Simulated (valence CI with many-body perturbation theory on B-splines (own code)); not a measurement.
# Energy levels of Ac56+

Calculated by relativistic CI+MBPT: five valence electrons over a frozen Dirac-Fock core [Ar] 3d10, radial functions for each j: 11 s, 11 p, 10 d, 8 f, 5 g, 2 h, with the one-electron correlation potential Σ1 (screened to all orders), the two-electron term Σ2, the three-electron term Σ3, Breit, model QED; selected single and double excitations, second order for the rest, scaled by the run's own slope (own B-spline code, finite nucleus).

The last digits are not significant, and no measured levels were compared; by estimate large intervals hold to a few tenths of a per cent, small ones and those within an open d or f shell to about a per cent. Among the levels kept, up to 2100 cm⁻¹ of a level comes from second order outside the variational space, and about a tenth of that is noise between levels of different J, which matters for small intervals.

Levels 46 to 90 of 174, with energies above the lowest level, (4s^2 4p1/2^2 4p3/2) J=3/2. "Leading %" is the weight of the configuration and term that name the level; weights of strongly mixed levels are sums over their largest components and can fall short. In the jj column 3d3/2^4 stands for four electrons in 3d with j = 3/2. Lifetimes count E1, E2, E3, M1 and M2 decay at the calculated energies, and are blank where another channel may lead or the interval is too uncertain; long ones can be off by a factor of two.

```
No.  Configuration  Term     J  E (eV)  Leading %      g  Lifetime                     Leading jj
 46      4s 4p3 4d   2P°   3/2  685.05         29  1.336    472 fs  4s 4p1/2^2 4p3/2 4d5/2 (92 %)
 47      4s 4p3 4d   2D°   5/2  688.14         31  1.095    412 fs  4s 4p1/2^2 4p3/2 4d5/2 (91 %)
 48     4s2 4p 4d2   2P°   1/2  694.85         43  0.643    205 fs      4s^2 4p1/2 4d3/2^2 (94 %)
 49     4s2 4p 4d2   2D°   3/2  700.57         38  0.791    108 fs      4s^2 4p1/2 4d3/2^2 (92 %)
 50     4s2 4p 4d2   4G°   7/2  727.29         49  1.012   2.45 ps  4s^2 4p1/2 4d3/2 4d5/2 (89 %)
 51     4s2 4p 4d2   2D°   5/2  729.54         23  1.044   1.49 ps  4s^2 4p1/2 4d3/2 4d5/2 (90 %)
 52     4s2 4p 4d2   2H°   9/2  731.06         46  1.002   4.37 ps  4s^2 4p1/2 4d3/2 4d5/2 (81 %)
 53     4s2 4p2 4d    2D   3/2  732.77         31  1.191    176 fs      4s^2 4p3/2^2 4d3/2 (91 %)
 54     4s2 4p 4d2   4D°   3/2  733.29         40  1.145   1.26 ps  4s^2 4p1/2 4d3/2 4d5/2 (94 %)
 55     4s2 4p2 4d    4D   5/2  733.73         25  1.167    224 fs      4s^2 4p3/2^2 4d3/2 (94 %)
 56     4s2 4p2 4d    4P   1/2  734.56         46  1.689    188 fs      4s^2 4p3/2^2 4d3/2 (92 %)
 57     4s2 4p 4d2   4P°   1/2  735.04         48  1.794   1.21 ps  4s^2 4p1/2 4d3/2 4d5/2 (97 %)
 58     4s2 4p2 4d    2F   7/2  735.05         44  1.105    259 fs      4s^2 4p3/2^2 4d3/2 (98 %)
 59     4s2 4p2 4d    2D   3/2  746.65         70  0.831    237 fs      4s^2 4p3/2^2 4d3/2 (96 %)
 60     4s2 4p2 4f   4G°   7/2  750.14         22  1.057    274 fs  4s^2 4p1/2 4d3/2 4d5/2 (49 %)
 61     4s2 4p2 4f   4G°   5/2  750.68         28  1.005    543 fs  4s^2 4p1/2 4p3/2 4f5/2 (69 %)
 62     4s2 4p2 4f   2G°   7/2  751.64         55  0.961    790 fs  4s^2 4p1/2 4p3/2 4f5/2 (81 %)
 63     4s2 4p2 4f   2F°   5/2  752.89         17  0.985    265 fs  4s^2 4p1/2 4p3/2 4f5/2 (49 %)
 64     4s2 4p2 4f   4F°   3/2  753.77         65  0.600   1.36 ps  4s^2 4p1/2 4p3/2 4f5/2 (93 %)
 65     4s2 4p 4d2   2P°   3/2  759.36         21  1.234    165 fs  4s^2 4p1/2 4d3/2 4d5/2 (80 %)
 66     4s2 4p2 4f   4G°   9/2  762.47         37  1.064   1.19 ps  4s^2 4p1/2 4p3/2 4f5/2 (61 %)
 67     4s2 4p2 4f   2F°   5/2  763.12         38  1.034    411 fs  4s^2 4p1/2 4p3/2 4f5/2 (68 %)
 68     4s2 4p2 4f   4D°   7/2  764.26         47  1.202   1.08 ps  4s^2 4p1/2 4p3/2 4f7/2 (69 %)
 69     4s2 4p2 4f   2D°   3/2  765.81         44  1.019    786 fs  4s^2 4p1/2 4p3/2 4f5/2 (86 %)
 70     4s2 4p2 4f   2P°   1/2  767.41         61  0.416   2.02 ps  4s^2 4p1/2 4p3/2 4f5/2 (97 %)
 71     4s2 4p2 4f   4F°   9/2  769.88         44  1.220   1.89 ps  4s^2 4p1/2 4p3/2 4f7/2 (88 %)
 72     4s2 4p2 4d    2F   7/2  770.81         51  1.239   86.1 ps      4s^2 4p3/2^2 4d5/2 (99 %)
 73     4s2 4p2 4f   2D°   5/2  772.03         41  1.215   2.24 ps  4s^2 4p1/2 4p3/2 4f7/2 (93 %)
 74     4s2 4p2 4d    4F   9/2  772.06         63  1.246   3.32 ns      4s^2 4p3/2^2 4d5/2 (99 %)
 75     4s2 4p2 4f   2F°   7/2  773.87         47  1.101   1.41 ps  4s^2 4p1/2 4p3/2 4f7/2 (87 %)
 76     4s2 4p2 4f   2F°   7/2  775.13         24  1.169    501 fs  4s^2 4p1/2 4p3/2 4f5/2 (33 %)
 77     4s2 4p2 4f   2H°  11/2  775.25         63  1.150   2.63 ps  4s^2 4p1/2 4p3/2 4f7/2 (99 %)
 78     4s2 4p2 4f   2G°   9/2  775.36         46  1.114   2.07 ps  4s^2 4p1/2 4p3/2 4f7/2 (65 %)
 79     4s2 4p2 4d    2P   1/2  777.95         57  1.198   4.00 ps      4s^2 4p3/2^2 4d5/2 (96 %)
 80     4s2 4p2 4f   2F°   5/2  782.18         42  1.030   1.78 ps  4s^2 4p1/2 4p3/2 4f7/2 (86 %)
 81     4s2 4p2 4f   2P°   3/2  782.85         43  1.173   1.96 ps  4s^2 4p1/2 4p3/2 4f7/2 (81 %)
 82     4s2 4p2 4d    2D   5/2  789.40         74  1.203    400 ps      4s^2 4p3/2^2 4d5/2 (99 %)
 83     4s2 4p2 4d    2P   3/2  799.43         44  1.199    730 fs      4s^2 4p3/2^2 4d5/2 (96 %)
 84     4s2 4p 4d2   2H°   9/2  803.97         22  1.096    699 fs      4s^2 4p1/2 4d5/2^2 (75 %)
 85     4s2 4p 4d2   4D°   7/2  803.99         22  1.187    518 fs      4s^2 4p1/2 4d5/2^2 (68 %)
 86     4s2 4p2 4d    2D   5/2  804.56         51  1.181    527 fs      4s^2 4p3/2^2 4d5/2 (95 %)
 87     4s2 4p 4d2   2P°   3/2  804.60         21  1.253    676 fs      4s^2 4p1/2 4d5/2^2 (80 %)
 88     4s2 4p 4d2   2F°   5/2  804.66         38  1.060    775 fs      4s^2 4p1/2 4d5/2^2 (86 %)
 89     4s 4p2 4d2    4F   3/2  806.52         43  0.468   7.18 ps      4s 4p1/2^2 4d3/2^2 (97 %)
 90            4p5   2P°   3/2  813.21         79  1.296    280 fs         4p1/2^2 4p3/2^3 (79 %)
```

Where two levels of one J and parity lie close, their mixing, g and order are uncertain.

The calculation behind this took 9.5 min of wall time on one thread of Arm Neoverse N1. The host was shared with other jobs.
